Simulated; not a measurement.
Reactions of `COCCO`.

Computed with an electronic-structure code on PBE0-D4/def2-TZVP structures; ΔE is electronic, products minus reactants. CBS: MP2 limit from def2 TZ/QZ plus the TZ coupled-cluster correction, frozen cores. This one scheme is used for every species. Functionals use def2-TZVPP. B3LYP here is the variant with VWN-RPA as its local correlation; programs differ in this. def2 core potentials past Kr. For As, I, In outer-core shells are correlated without core-valence functions, which leaves a few kJ/mol of doubt a bond. Scalar relativity is left out up to krypton. One conformer a species, not always the lowest. Close contacts that the SMILES don't draw, and that count in the energies: O···B 1.68 Å in `BCO`.

| reaction | B3LYP-D4 (kJ/mol) | ωB97X-V (kJ/mol) | HF/CBS(def2) (kJ/mol) | MP2/CBS(def2) (kJ/mol) | CCSD(T)/CBS(def2) (kJ/mol) |
| --- | --- | --- | --- | --- | --- |
| `COCCO` + `BCO` → `BCOCO` + `COC` | 7 | 13 | -20 | 25 | 20 |
| `COCCO` + `C[SiH2]N` → `C[SiH2]NCO` + `COC` | 22 | 25 | 26 | 30 | 29 |
| `COCCO` + `[AsH3]` → `OCC[AsH2]` + CH₃OH | -21 | -19 | -13 | -38 | -29 |
| `COCCO` + `CCCCCC` → `CCCCCCCCO` + CH₃OH | -14 | -16 | -14 | -26 | -23 |
| `COCCO` + `N#CCCO` → `COCCC#N` + `OCCO` | 6 | 7 | 13 | 7 | 7 |
| `COCCO` + `[OH][InH2]` → `C[O][InH2]` + `OCCO` | 22 | 23 | 24 | 26 | 23 |
| `COCCO` + CH₃OH → `COCCOC` + H₂O | -6 | -5 | 2 | -10 | -8 |
| `COCCO` + HI → `COCI` + CH₃OH | 10 | 24 | 29 | 9 | 15 |

Largest T1 diagnostic: 0.017, for `[OH][InH2]`.

Wall times of runs on species here (2 to 27 atoms): PBE0-D4/def2-TZVPP single point (20 runs), 0.2 to 12 s each on 2 to 5 threads, plus one NVIDIA H100 GPU for 3 of the runs; PBE0-D4/def2-TZVP vibrational analysis (13 runs), 0.8 s to 3 min each on 2 to 4 threads, plus one NVIDIA H100 GPU for one of the runs. They ran on various AMD EPYC, Arm Neoverse and Intel Xeon processors (where recorded). Some hosts and some GPUs were shared, and the program was a development build.
